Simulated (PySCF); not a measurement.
All values below come from PySCF with PBE-D3(BJ)/def2-TZVP // PBE0-D4/def2-SVP. All species are isolated molecules in the gas phase. One relaxed conformer stands for a flexible species; it need not be the lowest. Excitations are Tamm–Dancoff values on a coarser integration grid. The basis has no diffuse functions, so Rydberg states are missing or too high.

Reference species: [In(F)3(NH3)] (neutral, multiplicity 1).

```json
{
 "T1 excitation (TDA)": "5.08 eV",
 "S1 oscillator strength": "0.000",
 "HOMO": "-8.06 eV",
 "LUMO": "-2.78 eV"
}
```

Changed species: [In(F)3(CH3OH)] (adduct with CH3OH; the reference has adduct with NH3).

### Question
Predict the effect on the T1 excitation (TDA), S1 oscillator strength, HOMO and LUMO.

### Answer
the T1 excitation (TDA) falls by 0.23 eV, to 4.85 eV; the S1 oscillator strength increases by 0.019, to 0.019; the HOMO falls by 0.22 eV, to -8.28 eV; the LUMO drops by 0.52 eV, to -3.30 eV.
